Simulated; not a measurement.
All-electron atom: the xenon ion Xe7+ in [Kr] 4d9.75 5s1.25 (fractional occupations, a model configuration). Calculated with a radial shooting solver on a logarithmic mesh with Libxc functionals: Dirac Kohn-Sham, PBE, spin-unpolarised, spherical densities, point nucleus; open shells are shared between the two j in proportion to 2j + 1.

X-ray form factor f0, the Fourier transform of the density (f0(0) = 47):

| sin(theta)/lambda (1/angstrom) | f0 (electrons) |
|---|---|
| 0.05 | 46.658 |
| 0.1 | 45.667 |
| 0.15 | 44.125 |
| 0.2 | 42.169 |
| 0.25 | 39.949 |
| 0.3 | 37.605 |
| 0.4 | 32.966 |
| 0.5 | 28.824 |
| 0.6 | 25.394 |
| 0.8 | 20.577 |
| 1 | 17.596 |
| 1.25 | 14.889 |
| 1.5 | 12.482 |
| 2 | 8.554 |

Cost: the run behind this needed 0.13 s of wall time on one thread (processor not recorded).
